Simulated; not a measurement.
Results of a calculation; reference values are marked as such.
All-electron atom: Pa3+ in [Rn] 5f2. Code: a radial shooting solver on a logarithmic mesh with Libxc functionals. Model: Dirac Kohn-Sham, BLYP, spin-unpolarised, spherical densities, point nucleus; open shells fill j = l - 1/2 first.

Normalised radial functions P(r) = r R(r) (large component), r in bohr:

```
   r/bohr * 5d5/2, o 6s1/2, + 5f5/2 (the largest magnitude, 1.19, reaches the edge; | marks zero, & curves that meet)
0.0008558                             &o
 0.001151                             & o
 0.001547                             & o
  0.00208                             & o
 0.002796                             &  o
 0.003759                             &  o
 0.005054                             &  o
 0.006795                             &  o
 0.009063                             & o
  0.01219                             &o
  0.01638                             &*
  0.02203                           o +*
  0.02961                         o   +  *
  0.03982                         o   +    *
  0.05353                           o |+     *
  0.07197                             | &       *
  0.09676                             |  +  o   *
   0.1291                             |    &*
   0.1735                          * o|       +
   0.2333                *    o       |        +
   0.3136               *       o     |       +
   0.4217                          *  | +   o
   0.5669                      +      |           o   *
   0.7622             +               |  o                       *
    1.025          +   o              |                       *
    1.378       o   +                 |             *
    1.838            o  +             |    *
    2.471                    +o       |*
    3.322                         + o *
    4.466                            +&
    6.004                             &
```

5d5/2: eigenvalue -111.40 eV, 2 radial nodes at r = 0.161, 0.441 bohr, <r> = 0.920 bohr, 90 % of the charge inside 1.34 bohr. 6s1/2: eigenvalue -67.291 eV, 5 radial nodes at r = 0.0157, 0.0644, 0.166, 0.365, 0.798 bohr, <r> = 1.51 bohr, 90 % of the charge inside 2.13 bohr. 5f5/2: eigenvalue -24.190 eV, 1 radial node at r = 0.446 bohr, <r> = 1.49 bohr, 90 % of the charge inside 2.39 bohr.

Run time: the run behind this took 0.2 s of wall time on one thread (processor not recorded).
